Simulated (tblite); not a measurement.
Parent: `[CH3:1][C@H:2]([SiH3:3])[C:4]#[N:5]`, C3H7NSi.

Computed geometry: GFN2-xTB, gas phase. One conformer each, not checked by frequencies here.

```json
{"coordinate of the parent": "C1–C2", "value": "1.531 Å"}
{"coordinate of the parent": "C2–Si3", "value": "1.926 Å"}
{"coordinate of the parent": "C2–C4", "value": "1.432 Å"}
{"coordinate of the parent": "C4≡N5", "value": "1.145 Å"}
{"coordinate of the parent": "C1–C2–Si3", "value": "112.3°"}
{"coordinate of the parent": "C1–C2–C4", "value": "110.1°"}
{"coordinate of the parent": "Si3–C2–C4", "value": "108.8°"}
{"coordinate of the parent": "C2–C4–N5", "value": "178.5°"}
```

Task: How does the shared frame change in `[N:1]#[C:2][CH2:3][CH2:4][C@H:5]([SiH3:6])[C:7]#[N:8]` with C2–C3–C4–C5 64°, C3–C4–C5–Si6 -175°, C5H8N2Si? Atoms pair as C1 = C4, C2 = C5, Si3 = Si6, C4 = C7, N5 = N8 (parent first).

Result: 
| parent | relative | value in the relative | change |
| --- | --- | --- | --- |
| C1–C2 | C4–C5 | 1.533 Å | +0.002 |
| C2–Si3 | C5–Si6 | 1.927 Å | +0.001 |
| C2–C4 | C5–C7 | 1.431 Å | -0.001 |
| C4≡N5 | C7≡N8 | 1.145 Å | 0.000 |
| C1–C2–Si3 | C4–C5–Si6 | 112.2° | -0.1 |
| C1–C2–C4 | C4–C5–C7 | 110.0° | -0.1 |
| Si3–C2–C4 | Si6–C5–C7 | 108.9° | +0.1 |
| C2–C4–N5 | C5–C7–N8 | 178.1° | -0.4 |

No shared bond changes by more than 0.004 Å. Bonds of the relative outside the shared frame: N1≡C2 1.143, C2–C3 1.441, C3–C4 1.537 Å. Point group C1 → C1.

Task: How does the shared frame change in `[CH3:1][C:2](=[O:3])[O:4][CH2:5][C@H:6]([SiH3:7])[C:8]#[N:9]` with C1–C2–O4–C5 -177°, C2–O4–C5–C6 173°, O4–C5–C6–Si7 -33°, C5H9NO2Si? Atoms pair as C1 = C5, C2 = C6, Si3 = Si7, C4 = C8, N5 = N9 (parent first).

Result: 
```json
{"parent": "C1–C2", "relative": "C5–C6", "value in the relative": "1.522 Å", "change": "-0.009"}
{"parent": "C2–Si3", "relative": "C6–Si7", "value in the relative": "1.932 Å", "change": "+0.006"}
{"parent": "C2–C4", "relative": "C6–C8", "value in the relative": "1.428 Å", "change": "-0.004"}
{"parent": "C4≡N5", "relative": "C8≡N9", "value in the relative": "1.145 Å", "change": "0.000"}
{"parent": "C1–C2–Si3", "relative": "C5–C6–Si7", "value in the relative": "108.1°", "change": "-4.2"}
{"parent": "C1–C2–C4", "relative": "C5–C6–C8", "value in the relative": "110.9°", "change": "+0.8"}
{"parent": "Si3–C2–C4", "relative": "Si7–C6–C8", "value in the relative": "110.8°", "change": "+2.0"}
{"parent": "C2–C4–N5", "relative": "C6–C8–N9", "value in the relative": "178.5°", "change": "0.0"}
```

Of the parent's bonds, C1–C2 changes most (-0.009 Å). Bonds of the relative outside the shared frame: C1–C2 1.503, C2=O3 1.200, C2–O4 1.343, O4–C5 1.426 Å. Point group C1 → C1.

Task: How does the shared frame change in `[N:1]#[C:2][C@H:3]([SiH3:4])[CH2:5][O:6][SiH3:7]` with C2–C3–C5–O6 149°, C3–C5–O6–Si7 169°, C3H9NOSi2? Atoms pair as C1 = C5, C2 = C3, Si3 = Si4, C4 = C2, N5 = N1 (parent first).

Result: 
| parent | relative | value in the relative | change |
| --- | --- | --- | --- |
| C1–C2 | C5–C3 | 1.524 Å | -0.007 |
| C2–Si3 | C3–Si4 | 1.932 Å | +0.006 |
| C2–C4 | C3–C2 | 1.425 Å | -0.007 |
| C4≡N5 | C2≡N1 | 1.145 Å | 0.000 |
| C1–C2–Si3 | C5–C3–Si4 | 106.0° | -6.3 |
| C1–C2–C4 | C5–C3–C2 | 111.6° | +1.5 |
| Si3–C2–C4 | Si4–C3–C2 | 111.5° | +2.7 |
| C2–C4–N5 | C3–C2–N1 | 178.4° | -0.1 |

Of the parent's bonds, C1–C2, C2–Si3 and C2–C4 change most and about equally (-0.007 to +0.006 Å). Bonds of the relative outside the shared frame: C5–O6 1.399, O6–Si7 1.629 Å. Point group C1 → C1.

Timing: 4 timed runs behind this (GFN2-xTB geometry optimisation; inputs of 12 to 18 atoms) took 0.35 to 3.3 s of wall time each, on one thread of Intel Xeon at 2.5 GHz. The hosts were shared with other jobs, which can slow a run.
